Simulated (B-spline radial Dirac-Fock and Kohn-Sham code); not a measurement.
Scattering functions of Fr⁵²⁺

System: francium as Fr⁵²⁺ in the configuration [Ar] 3d10 4s2 4p5.

The run's input, task.json:

```json
{"items": [{
  "Z": 87,
  "q": 52,
  "cfg": [[1, 0, 2], [2, 0, 2], [2, 1, 6], [3, 0, 2], [3, 1, 6], [3, 2, 10], [4, 0, 2], [4, 1, 5]],
  "A": 223,
  "rrms": 5.6951,
  "do": ["scatter"],
  "s": [0.0, 0.05, 0.1, 0.15, 0.2, 0.25, 0.3, 0.35, 0.4, 0.45, 0.5, 0.6, 0.7, 0.8, 0.9, 1.0, 1.1, 1.2, 1.4, 1.6, 1.8, 2.0, 2.5, 3.0, 3.5, 4.0, 5.0, 6.0],
  "pz": [0, 0.1, 0.2, 0.3, 0.4, 0.5, 0.6, 0.8, 1.0, 1.2, 1.4, 1.6, 1.8, 2.0, 2.5, 3.0, 4.0, 5.0, 7.0, 10.0, 15.0, 20.0, 30.0, 40.0, 60.0, 100.0],
  "hv_scatter": [1000, 5000, 10000, 30000, 100000, 200000, 500000, 1000000]
}]}
```

Launch: `python xray_run.py task.json out`

Method: Dirac-Fock orbitals of the configuration average with a finite nucleus. Computed with an atomic code on a B-spline grid. f₀ is the Fourier transform of the spherical electron density, S the Waller-Hartree incoherent function, and s = sin θ/λ. The electron scattering factor follows from the Mott-Bethe formula f_e = 0.023934 Å⁻¹·(Z − f₀)/s².

```
s (Å⁻¹)      f₀       S  f_e (Å)
      0  35.000   0.000        –
   0.05  34.975   0.025  498.064
    0.1  34.901   0.099  124.693
   0.15  34.779   0.222   55.549
    0.2  34.609   0.392   31.348
   0.25  34.392   0.606   20.146
    0.3  34.131   0.861   14.060
   0.35  33.827   1.154   10.389
    0.4  33.483   1.482    8.005
   0.45  33.101   1.840    6.370
    0.5  32.683   2.225    5.200
    0.6  31.755   3.057    3.673
    0.7  30.723   3.948    2.749
    0.8  29.613   4.870    2.146
    0.9  28.451   5.802    1.730
      1  27.261   6.727    1.430
    1.1  26.066   7.634    1.205
    1.2  24.883   8.516    1.032
    1.4  22.619  10.190    0.786
    1.6  20.551  11.735    0.621
    1.8  18.712  13.145    0.504
      2  17.097  14.424    0.418
    2.5  13.830  17.137    0.280
      3  11.281  19.390    0.201
    3.5   9.222  21.363    0.152
      4   7.631  23.098    0.119
      5   5.714  25.900    0.078
      6   4.811  27.940    0.055
```

f₀ starts at the number of electrons, 35, and has fallen to half at s ≈ 1.95 Å⁻¹. The sum of ⟨r²⟩ over the electrons is 1.341 bohr². For an ion f_e diverges as s goes to zero, because of the net charge.
